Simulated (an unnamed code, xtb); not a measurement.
C5H4BN: which of two isomers lies lower

Structure I is `N#CC1=CBC=C1`, a singlet and structure II is `N#CC1=CC=CB1`, a singlet. Both are isolated molecules in the gas phase, relaxed with PBE0-D3(BJ)/def2-SVP.

Question: Estimate E(II) − E(I) at the level CCSD(T)/def2-SVP + ΔMP2/def2-TZVPP.

Answer: Calculated at CCSD(T)/def2-SVP + ΔMP2/def2-TZVPP: E(II) − E(I) = −7.90 kJ/mol, so structure II lies lower.

How the difference moves with the method:

```tsv
level	geometry	E(II) − E(I) (kJ/mol)	departure from the last row (kJ/mol)	job, with rough time for the two
GFN2-xTB	GFN2-xTB	−8.63	−0.73	optimisation
HF/STO-3G	GFN2-xTB	−8.40	−0.49	single point, 2.9 s
r2SCAN-D4/def2-SVP	GFN2-xTB	−10.75	−2.84	single point, 12 s
PBE0-D3(BJ)/def2-SVP	PBE0-D3(BJ)/def2-SVP	−10.48	−2.58	optimisation, 2.3 min
HF/def2-SVP	PBE0-D3(BJ)/def2-SVP	−12.85	−4.95	part of the CCSD(T) run
MP2/def2-SVP	PBE0-D3(BJ)/def2-SVP	−6.50	+1.41	part of the CCSD(T) run
CCSD(T)/def2-SVP	PBE0-D3(BJ)/def2-SVP	−6.90	+1.01	single point
CCSD(T)/def2-SVP + ΔMP2/def2-TZVPP	PBE0-D3(BJ)/def2-SVP	−7.90		single point, 2.7 min
```

As drawn, both hold the same kinds of bond in the same numbers.

None of the levels shown reverses the order. The largest departure from CCSD(T)/def2-SVP + ΔMP2/def2-TZVPP is that of HF/def2-SVP, 4.95 kJ/mol. The last row adds to CCSD(T) the change of the MP2 difference between the two basis sets, here −1.01 kJ/mol.

With thermal terms from frequencies at re-optimised GFN2-xTB minima (ideal gas, soft modes damped towards free rotors, one conformer each, 298.15 K, 1 atm): the zero-point term adds −0.14 kJ/mol; ΔH is −8.04 and ΔG −7.88 kJ/mol.

The correlated steps freeze 7 core orbitals. Codes used: unnamed code, xtb 6.7.1; the last row on 2 threads of Intel(R) Xeon(R) Processor @ 2.50GHz (Skylake/Cascade Lake) on a shared host.
